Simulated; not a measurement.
Input:

Input:
```yaml
crystal:
  periodic: [false, false, false]
  atoms:
    - {symbol: Ga, position_ang: [0.00000000, 0.00000000, 0.00000000]}
    - {symbol: Cl, position_ang: [-0.00000000, -0.00000000, -2.03809334]}
    - {symbol: Cl, position_ang: [0.00000000, 0.00000000, 2.03809334]}
basis:
  gaussian:
    orbitals: def2-TZVP
hamiltonian:
  xc: {name: SVWN5}
total_charge: 1
relax: {f_tol: 0.003, max_steps: 100}
```

**Question.** Which total energy does the run end on?

**Answer.** -2839.09053 Eh (SVWN5/def2-TZVP). The basis has 122 functions.
